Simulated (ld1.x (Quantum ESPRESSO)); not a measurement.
Logarithmic derivatives: curium (Cm), PAW

```json
{"Element": "curium", "Generator": "ld1.x (Quantum ESPRESSO) 7.5", "Type": "PAW", "Functional": "revPBE", "Relativity": "scalar-relativistic", "Frozen core": "[Xe] 4f14 5d10", "Valence charge": "18", "Reference configuration": "5f7 6s2 6p6 6d2 7s1 7p0", "Partial waves": "6s (bound): rcut 1.70, rcutus 2.00 bohr; 7s (bound): rcut 1.70, rcutus 2.00 bohr; 6p (bound): rcut 2.40, rcutus 3.15 bohr; 7p (bound, empty): rcut 2.40, rcutus 3.15 bohr; 6d (bound): rcut 4.10, rcutus 4.45 bohr; 6d channel at 2.8 Ry: rcut 4.10, rcutus 4.45 bohr; 5f (bound): rcut 0.85, rcutus 1.10 bohr; 5f channel at 1.55 Ry: rcut 0.85, rcutus 1.10 bohr", "Local potential": "all-electron potential smoothed inside 1.15 bohr (lloc = -1)", "Core correction": "Bessel-smoothed model core inside 0.70 bohr", "Augmentation charge": "PSQ, inside the norm-conserving radii"}
```

The phase is arctan(r·u′/u) with u = r·R(r), unwrapped; energies in Ry, scanned from -6 to 5 Ry. A pole is an energy at which the radial function vanishes at the test radius. The pseudo phase is shifted by a multiple of π to meet the all-electron one at the reference energy, and phase errors are pseudo minus all-electron; the curves can meet again beyond the range given. Levels narrower than the energy grid can be missing from the lists of poles. n/a: not evaluated, since a narrow level or a reset projector energy made the automatic matching unsafe.

```
channel  radius (bohr)  reference energy (Ry)  poles, all-electron     poles, pseudo  unbroken range about the reference energy with phases within 0.05 rad  phase error 1 Ry above the reference energy (rad)
      s           4.85                  -0.31          -0.03, 2.30       -0.03, 2.29                                                              below 3.6                                             -0.001
      d           4.85                  -0.12     0.01, 1.75, 4.71  0.02, 1.80, 4.81                                                                    n/a                                                n/a
      f           4.85                  -0.44           1.34, 3.56        1.34, 3.56                                                        the whole range                                             +0.000
```

Note: ghost state, extra bound levels that the all-electron valence spectrum of the same l lacks: d at -27.6 eV (s, p not tested). A true bound ghost makes a file unfit for plane-wave use. Its overlap operator is not positive definite in a basis up to 400 Ry (lowest eigenvalue s -0.13, p -0.93), so the file is unfit for use: the generalised eigenproblem breaks down once the basis is large enough, and its test numbers describe a broken file.

Phases in the s channel:

| E (Ry) | all-electron | pseudo |
| --- | --- | --- |
| -6.00 | 1.484 | 1.484 |
| -5.74 | 1.482 | 1.482 |
| -5.48 | 1.480 | 1.480 |
| -5.22 | 1.478 | 1.478 |
| -4.96 | 1.475 | 1.475 |
| -4.70 | 1.472 | 1.472 |
| -4.44 | 1.469 | 1.469 |
| -4.18 | 1.466 | 1.466 |
| -3.92 | 1.462 | 1.462 |
| -3.66 | 1.458 | 1.458 |
| -3.40 | 1.453 | 1.453 |
| -3.14 | 1.448 | 1.448 |
| -2.88 | 1.441 | 1.441 |
| -2.62 | 1.434 | 1.434 |
| -2.36 | 1.425 | 1.425 |
| -2.10 | 1.415 | 1.415 |
| -1.84 | 1.401 | 1.401 |
| -1.58 | 1.383 | 1.383 |
| -1.32 | 1.357 | 1.357 |
| -1.06 | 1.315 | 1.315 |
| -0.80 | 1.229 | 1.229 |
| -0.54 | 0.910 | 0.910 |
| -0.28 | -1.153 | -1.153 |
| -0.02 | -1.577 | -1.577 |
| 0.24 | -1.708 | -1.708 |
| 0.50 | -1.838 | -1.838 |
| 0.76 | -2.126 | -2.128 |
| 1.02 | -3.432 | -3.441 |
| 1.28 | -4.340 | -4.343 |
| 1.54 | -4.541 | -4.543 |
| 1.80 | -4.627 | -4.628 |
| 2.06 | -4.678 | -4.679 |
| 2.32 | -4.715 | -4.717 |
| 2.58 | -4.748 | -4.750 |
| 2.84 | -4.782 | -4.785 |
| 3.10 | -4.825 | -4.830 |
| 3.36 | -4.891 | -4.904 |
| 3.62 | -5.035 | -5.078 |
| 3.88 | -5.669 | -6.021 |
| 4.14 | -7.293 | -7.419 |
| 4.40 | -7.617 | -7.654 |
| 4.66 | -7.717 | -7.737 |
| 4.92 | -7.767 | -7.781 |

Cost: the calculation behind this took 1.9 s of wall time on one thread (processor not recorded).
